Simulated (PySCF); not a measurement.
**Sg(89+): ionisation energy**

Sg(89+) [Ne] 3s2 3p5 (2P) → Sg(90+) [Ne] 3s2 3p4 (3P), as a difference of total energies. Calculation: PySCF 2.14, in an even-tempered Gaussian basis (16 s from 36 bohr⁻², ratio 2.5; 13 p from 46 bohr⁻², ratio 2.5; 4 d from 180 bohr⁻², ratio 2.7; 4 f from 270 bohr⁻², ratio 2.7); the spin-free X2C one-electron Hamiltonian (Gaussian nucleus). Correlated levels: outer shells: 1s2 frozen; virtual orbitals above 40 to 60 times the deepest correlated orbital energy dropped. The calculations carry no spin-orbit coupling.

```json
{"method": "UHF", "ionisation energy (eV)": "14393.3"}
{"method": "LDA", "ionisation energy (eV)": "14393.5"}
{"method": "PBE", "ionisation energy (eV)": "14396.0"}
{"method": "PBE0", "ionisation energy (eV)": "14395.9"}
{"method": "r2SCAN", "ionisation energy (eV)": "14397.4"}
{"method": "B97-3", "ionisation energy (eV)": "14395.5"}
{"method": "BLYP", "ionisation energy (eV)": "14396.8"}
{"method": "MP2 (outer shells)", "ionisation energy (eV)": "14394.8"}
{"method": "SCS-MP2 (outer shells)", "ionisation energy (eV)": "14394.7"}
```

Spin-orbit coupling is strong in these open shells (close to jj coupling). The scalar numbers leave it out and a first-order estimate fails, so it can dominate the gap to the real levels.

Breit and QED terms and the two-electron picture change are absent.

For comparison: 13800 ± 300 eV (theoretical estimate listed by NIST; NIST Atomic Spectra Database, ionization energies).
